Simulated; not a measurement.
Cost and result for the atomization energy of C₄H₃Al, SMILES `C#CC#[C][AlH2]` (8 atoms, 7 bonds).

Cartesian coordinates in Å:
```
C 0.0910 -1.5668 -2.7135
C 0.0567 -0.9636 -1.6697
C 0.0174 -0.2835 -0.4918
C -0.0187 0.3263 0.5642
Al -0.0742 1.2777 2.2137
H 0.1203 -2.0983 -3.6353
H 0.6896 2.6559 2.3149
H -0.8821 0.6523 3.4175
```

The species carries charge 0 and has multiplicity 1. Geometry: relaxed with PBE0-D4/def2-TZVP. Program: an electronic-structure code. All runs use 2 threads of an Arm Neoverse N1 on a shared host. Times are those of one run each, without the atoms' runs, and a repeat can differ threefold. Electronic energies, without spin–orbit coupling; frozen cores. CCSD(T)/CBS adds CCSD(T) − MP2 in def2-TZVPP to the MP2 limit, and its time is that of the two runs behind it. T1 = 0.014; the RHF reference is unstable towards UHF. B3LYP takes the VWN-RPA correlation (the form of Gaussian; ORCA's B3LYP/G).

CCSD(T)/CBS is a level of theory with its own doubt, some kJ/mol a heavy atom from the limit and from the frozen cores, so smaller differences don't rank the functionals.

| level | functions | wall time | atomization (kcal/mol) | difference from CCSD(T)/CBS | per bond |
| --- | --- | --- | --- | --- | --- |
| LDA (SPW92)/def2-TZVPP | 208 | 2 s | 935.2 | 124.4 | 17.8 |
| BLYP-D4/def2-TZVPP | 208 | 4 s | 820.3 | 9.5 | 1.4 |
| CCSD(T)/def2-SVP | 89 | 5.5 s | 777.9 | -32.9 | -4.7 |
| CAM-B3LYP-D4/def2-TZVPP | 208 | 6 s | 813.0 | 2.2 | 0.3 |
| B3LYP-D4/def2-TZVPP (with forces) | 208 | 8 s | 814.5 | 3.7 | 0.5 |
| r2SCANh-D4/def2-TZVPP | 208 | 9 s | 810.9 | 0.1 | 0.0 |
| r2SCAN-D4/def2-TZVPP (with forces) | 208 | 9.5 s | 819.0 | 8.2 | 1.2 |
| B2PLYP/def2-TZVPP | 208 | 10 s | 810.5 | -0.3 | 0.0 |
| PBE-QIDH/def2-TZVPP | 208 | 12 s | 812.2 | 1.4 | 0.2 |
| ωB97X-V/def2-TZVPP | 208 | 15 s | 808.1 | -2.7 | -0.4 |
| MP2/def2-QZVPP | 388 | 31 s | 831.6 | 20.8 | 3.0 |
| CCSD(T)/def2-TZVPP | 208 | 120 s | 789.2 | -21.6 | -3.1 |
| CCSD(T)/CBS(def2) | – | 2.5 min | 810.8 | 0.0 | 0.0 |

At CCSD(T), def2-SVP lies −32.8 kcal/mol from the extrapolated value and def2-TZVPP −21.6 kcal/mol: correlation converges slowly with the basis, and small sets miss more of it in the bonded molecule than in its fragments. From r2SCAN to r2SCAN0 (25 % exact exchange), in def2-TZVPP and without D4, the atomization energy moves by −19.9 kcal/mol: exact exchange takes away binding that semilocal exchange gives to molecules. In def2-TZVPP, CCSD(T) changes the Hartree–Fock value by +202.4 kcal/mol (the triples alone add +18.5 kcal/mol) and MP2 changes it by +232.1 kcal/mol; breaking electron pairs costs correlation energy, which Hartree–Fock lacks.
